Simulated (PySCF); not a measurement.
Species: C5H7FO3.
Atom-mapped SMILES: `[O:1]=[C:2]1[O:3][CH2:4][CH2:5][C@H:6]([CH2:7][F:8])[O:9]1` (hydrogens: H10, H11 on C4; H12, H13 on C5; H14 on C6; H15, H16 on C7)

Geometry (GFN2-xTB, Å), atoms numbered from 1 in this order:
```
atom  x, y, z in Å
O1    -1.5043    2.8216   -0.0261
C2    -1.1025    1.6997   -0.0179
O3    -1.8866    0.6950    0.3689
C4    -1.3533   -0.6142    0.5260
C5    -0.3836   -0.9340   -0.6037
C6     0.6951    0.1483   -0.6352
C7     1.8449   -0.0958    0.3522
F8     1.3999   -0.4433    1.6000
O9     0.1541    1.4508   -0.4224
H10   -0.8618   -0.6852    1.5011
H11   -2.2183   -1.2806    0.5137
H12   -0.9261   -0.9342   -1.5513
H13    0.0689   -1.9124   -0.4518
H14    1.1591    0.1953   -1.6305
H15    2.4725   -0.9206    0.0016
H16    2.4343    0.8184    0.4640
```

PySCF, density fitting, gas phase, GFN2-xTB geometry. The standard run uses grid level 2 after a coarse-grid start, the def2-universal JK fitting basis (with tight functions added where the orbital basis needs them), an energy threshold of 1e-9 Eh and DIIS. The changed runs have no coarse-grid stage.

**Question.** Standard PBE0/def2-SVPD: E = -519.354366 Eh, HOMO -8.298 eV, LUMO 0.115 eV, dipole 6.261 D, 14 cycles (coarse-grid cycles included). What changes at PBE0/def2-SVPD with: level shift 0.2 Eh, fitting basis def2-universal-jkfit?

**Answer.** E = -519.354374 Eh (-0.008 mEh), HOMO -8.298 eV (0.000), LUMO 0.115 eV (0.000), dipole 6.261 D (0.000), 11 SCF cycles. The result matches the standard run within 0.02 mEh and 0.003 eV.

The cycles:
```
cycle   1  E = -519.0848471301  dE =  1.681e+00  |g| = 1.154e+00  |ddm| = 5.521e+00
cycle   2  E = -519.0226908552  dE =  6.216e-02  |g| = 1.393e+00  |ddm| = 3.014e+00
cycle   3  E = -519.3411837922  dE = -3.185e-01  |g| = 2.570e-01  |ddm| = 1.346e+00
cycle   4  E = -519.3533900860  dE = -1.221e-02  |g| = 6.794e-02  |ddm| = 3.674e-01
cycle   5  E = -519.3543502916  dE = -9.602e-04  |g| = 8.302e-03  |ddm| = 8.373e-02
cycle   6  E = -519.3543679177  dE = -1.763e-05  |g| = 5.408e-03  |ddm| = 2.175e-02
cycle   7  E = -519.3543728996  dE = -4.982e-06  |g| = 2.098e-03  |ddm| = 8.630e-03
cycle   8  E = -519.3543737198  dE = -8.202e-07  |g| = 5.032e-04  |ddm| = 3.181e-03
cycle   9  E = -519.3543737773  dE = -5.747e-08  |g| = 1.195e-04  |ddm| = 1.019e-03
cycle  10  E = -519.3543737817  dE = -4.416e-09  |g| = 3.456e-05  |ddm| = 4.433e-04
cycle  11  E = -519.3543737822  dE = -5.102e-10  |g| = 1.211e-05  |ddm| = 1.652e-04
```

**Question.** Standard PBE0/pcSseg-1: E = -519.652055 Eh, HOMO -8.171 eV, LUMO 0.745 eV, dipole 6.299 D, 14 cycles (coarse-grid cycles included). What changes at PBE0/pcSseg-1 with: energy threshold 1e-11 Eh?

**Answer.** E = -519.652055 Eh (0.000 mEh), HOMO -8.171 eV (0.000), LUMO 0.745 eV (0.000), dipole 6.299 D (0.000), 13 SCF cycles. The result matches the standard run within 0.02 mEh and 0.003 eV; such settings steer the iterations and don't enter the energy expression.

The cycles:
```
cycle   1  E = -519.4360378232  dE =  1.696e+00  |g| = 1.102e+00  |ddm| = 3.523e+00
cycle   2  E = -518.9911777391  dE =  4.449e-01  |g| = 1.917e+00  |ddm| = 1.874e+00
cycle   3  E = -519.6318731260  dE = -6.407e-01  |g| = 3.297e-01  |ddm| = 1.360e+00
cycle   4  E = -519.6506074186  dE = -1.873e-02  |g| = 9.414e-02  |ddm| = 2.496e-01
cycle   5  E = -519.6519836455  dE = -1.376e-03  |g| = 1.731e-02  |ddm| = 5.202e-02
cycle   6  E = -519.6520463629  dE = -6.272e-05  |g| = 6.346e-03  |ddm| = 1.662e-02
cycle   7  E = -519.6520545378  dE = -8.175e-06  |g| = 1.225e-03  |ddm| = 4.638e-03
cycle   8  E = -519.6520548104  dE = -2.726e-07  |g| = 4.391e-04  |ddm| = 1.134e-03
cycle   9  E = -519.6520548429  dE = -3.254e-08  |g| = 1.403e-04  |ddm| = 3.492e-04
cycle  10  E = -519.6520548459  dE = -3.010e-09  |g| = 5.682e-05  |ddm| = 1.172e-04
cycle  11  E = -519.6520548465  dE = -5.825e-10  |g| = 1.300e-05  |ddm| = 4.516e-05
cycle  12  E = -519.6520548465  dE = -2.660e-11  |g| = 6.644e-06  |ddm| = 1.202e-05
cycle  13  E = -519.6520548465  dE = -6.821e-12  |g| = 1.555e-06  |ddm| = 4.934e-06
```

Wall-clock times with 16 atoms in the input: PBE0/pcSseg-1 NMR shielding (2 runs), 22 to 25 s each; PBE0/def2-SVPD NMR shielding, 33 s; TDDFT PBE0/def2-SVPD, 43 s. They ran on one thread of Intel Xeon 6975P-C. The times give a sense of scale, and aren't a controlled comparison. The hosts were shared with other jobs, which can slow a run.
